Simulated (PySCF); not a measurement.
Ionisation energy of Rf⁸³⁺ by level of theory

Rf⁸³⁺ [Ar] 3d3 [3d3/2^3, M_J = 3/2] → Rf⁸⁴⁺ [Ar] 3d2 [3d3/2^2, M_J = 2], as a difference of total energies. Calculation: PySCF 2.14, in an even-tempered Gaussian basis (14 s from 36 bohr⁻², ratio 2.8; 13 p from 46 bohr⁻², ratio 2.8; 8 d from 46 bohr⁻², ratio 2.8; 3 f from 150 bohr⁻², ratio 3); the two-component X2C-1e Hamiltonian. Correlated levels: [Ne] frozen; the 68 highest virtual spinors dropped. "Screened" scales the spin-orbit matrix elements by Boettger's factors to mimic the two-electron term; Breit and QED terms are absent.

| method | ionisation energy (eV) |
| --- | --- |
| GHF (spin-free) | 11778.5 |
| GMP2 (spin-free) | 11778.4 |
| GHF (screened spin-orbit) | 11975.4 |
| GMP2 (screened spin-orbit) | 11976.4 |

Breit and QED terms and the two-electron picture change are absent.

The spin-free rows relax to the high-spin LS determinant and lack the spin-orbit shift.

The labels give the starting determinants; with spin-orbit coupling the two ends relaxed to ⟨J²⟩ = 3.75, ⟨L²⟩ = 7.60, ⟨S²⟩ = 2.27 and ⟨J²⟩ = 6.00, ⟨L²⟩ = 10.21, ⟨S²⟩ = 1.75.

For comparison: 11960 ± 190 eV (theoretical estimate listed by NIST; NIST Atomic Spectra Database, ionization energies).
